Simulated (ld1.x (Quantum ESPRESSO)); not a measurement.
## PBE RRKJ dataset for astatine (At), scalar-relativistic all-electron reference.

The input file (ld1.x (Quantum ESPRESSO) 7.5):

```
&input
   title='At', zed=85., rel=1, dft='PBE', iswitch=3,
   config='[Xe] 4f14 5d10 6s2 6p4.5',
   nld=2, rlderiv=2.30, eminld=-4.0, emaxld=5.0, deld=0.02
 /
 &inputp
   pseudotype=2, tm=.false., rho0=0.001, lloc=-1, rcloc=1.30,
   nlcc=.false.,
   file_pseudopw='At.UPF', file_wfcaegen='ae.wfc', file_wfcncgen='nc.wfc', file_beta='beta', file_chi='chi'
 /
2
6S  1  0   2.00   0.00  1.70  1.70  0.0
6P  2  1   4.50   0.00  2.10  2.10  0.0
 &test
   configts(1)='6s2 6p4.5'
 /
```

Command:

```bash
ld1.x < At.in > At.out
```

The program printed (shortened: banner, matrices, multipoles, cross overlaps and the repeated all-electron block are left out):

```
[... start of the log left out ...]
     s(3S/3S) =  1.000000  <r> =   0.1659  <r2> =    0.0315  r(max) =   0.1526
     s(3P/3P) =  1.000000  <r> =   0.1685  <r2> =    0.0329  r(max) =   0.1545
     s(4S/4S) =  1.000000  <r> =   0.3632  <r2> =    0.1488  r(max) =   0.3438
     s(4P/4P) =  1.000000  <r> =   0.3884  <r2> =    0.1713  r(max) =   0.3614
     s(3D/3D) =  1.000000  <r> =   0.1528  <r2> =    0.0273  r(max) =   0.1265
     s(5S/5S) =  1.000000  <r> =   0.7885  <r2> =    0.6956  r(max) =   0.7370
     s(5P/5P) =  1.000000  <r> =   0.8950  <r2> =    0.9010  r(max) =   0.8248
     s(4D/4D) =  1.000000  <r> =   0.4064  <r2> =    0.1903  r(max) =   0.3706
     s(4F/4F) =  1.000000  <r> =   0.4177  <r2> =    0.2071  r(max) =   0.3270
     s(5D/5D) =  1.000000  <r> =   1.1218  <r2> =    1.4449  r(max) =   0.9703
     s(6S/6S) =  1.000000  <r> =   1.9377  <r2> =    4.2250  r(max) =   1.7029
     s(6P/6P) =  1.000000  <r> =   2.5490  <r2> =    7.4122  r(max) =   2.1594

     ------------------------ End of All-electron run ------------------------

     --------------------- Generating NC pseudopotential ---------------------

      Generating local potential from pseudized AE potential:
      Matching radius rcloc =   1.3000

      Local pseudo, rcloc= 1.293 Estimated cut-off energy=    14.94 Ry

      Wfc   6S  rcut= 1.703  Estimated cut-off energy=       15.29 Ry
      Using 4 Bessel functions for this wfc, rho(0) = 0.001
      This function has    0 nodes for 0 < r <    1.703

      Wfc   6P  rcut= 2.080  Estimated cut-off energy=       39.98 Ry
     l=   1 Node at 0.53920942
      This function has    1 nodes for 0 < r <    2.080

 %%%%%%%%%%%%%%%%%%%%%%%%%%%%%%%%%%%%%%%%%%%%%%%%%%%%%%%%%%%%%%%%%%%%%%%%%%%%%%
     Error in routine compute_phi (1):
     phi has nodes before r_c
 %%%%%%%%%%%%%%%%%%%%%%%%%%%%%%%%%%%%%%%%%%%%%%%%%%%%%%%%%%%%%%%%%%%%%%%%%%%%%%

     stopping ...
```

The run stopped because the RRKJ expansion in Bessel functions gave a pseudo-wave with a node inside its radius.

The run took about 0.13 s on one core of a shared server CPU.
